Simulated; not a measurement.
Es64+, 35 electrons, occupied as [Ar] 3d10 4s2 4p5. Method: scalar-relativistic Kohn-Sham, BLYP, spin-polarised, spherical densities, finite nucleus; open shells are filled with parallel spins first (spin-orbit coupling, left out, can overturn this in heavy ions); Fermi nuclear charge, rms radius 5.85 fm (estimated from 0.836 A^(1/3) + 0.57 fm); computed with a radial shooting solver on a logarithmic mesh with Libxc functionals.

Normalised radial functions P(r) = r R(r), r in bohr:

| r | 4s up | 4d up |
|---|---|---|
| 0.001475 | 0.5117 | 0.0003 |
| 0.002097 | 0.5996 | 0.0007 |
| 0.002982 | 0.6734 | 0.0019 |
| 0.004274 | 0.7069 | 0.0047 |
| 0.006078 | 0.6571 | 0.0117 |
| 0.008642 | 0.4745 | 0.0286 |
| 0.01239 | 0.1079 | 0.0694 |
| 0.01761 | -0.4038 | 0.1584 |
| 0.02504 | -0.8978 | 0.3385 |
| 0.03561 | -1.0132 | 0.6558 |
| 0.05104 | -0.3484 | 1.1039 |
| 0.07258 | 0.8859 | 1.4375 |
| 0.1032 | 1.4757 | 1.1582 |
| 0.1479 | 0.1292 | -0.1668 |
| 0.2103 | -1.9567 | -1.7884 |
| 0.2991 | -2.1520 | -2.1132 |
| 0.4252 | -0.8131 | -1.0159 |
| 0.6095 | -0.0898 | -0.1667 |
| 0.8667 | -0.0022 | -0.0072 |

4s up: eigenvalue -5155.0 eV, 3 radial nodes at r = 0.0134, 0.0568, 0.151 bohr, <r> = 0.259 bohr, 90 % of the charge inside 0.367 bohr. 4d up (empty): eigenvalue -4208.4 eV, 1 radial node at r = 0.143 bohr, <r> = 0.271 bohr, 90 % of the charge inside 0.393 bohr.

Cost: the calculation behind this took 0.24 s on one thread (processor not recorded).
